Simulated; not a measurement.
Final energies of [SnCl2]+ in kcal/mol relative to the state "doublet", each level at its own relaxed geometry (unnamed code in def2-TZVP with def2 ECPs; the program runs unrestricted). A few starts can't show that the lowest structure is among them.

The multiplicity alone is fixed; the levels may sit in different spatial states of the open shells.

The structure taken as zero, at PBE0/def2-TZVP with def2 ECPs:

```xyz
3

Sn     0.0167    -0.0098     0.7577
Cl     1.2375     1.5278    -0.3867
Cl    -1.2542    -1.5181    -0.3710
```
Charge +1, spin multiplicity 2.

| state | ends at PBE0 as | PBE | r2SCAN | B3LYP (VWN5) | PBE0 |
|---|---|---|---|---|---|
| doublet | bonds of the start, bent, 120° (C2v) | 0.0 | 0.0 | 0.0 | 0.0 |
| quartet | bonds of the start, bent, 70°, with the ligands Cl···Cl only 2.77 Å apart (C2v) | 89.2 | 88.3 | 91.6 | 91.4 |

Spin–orbit coupling is left out, which matters for heavy atoms.
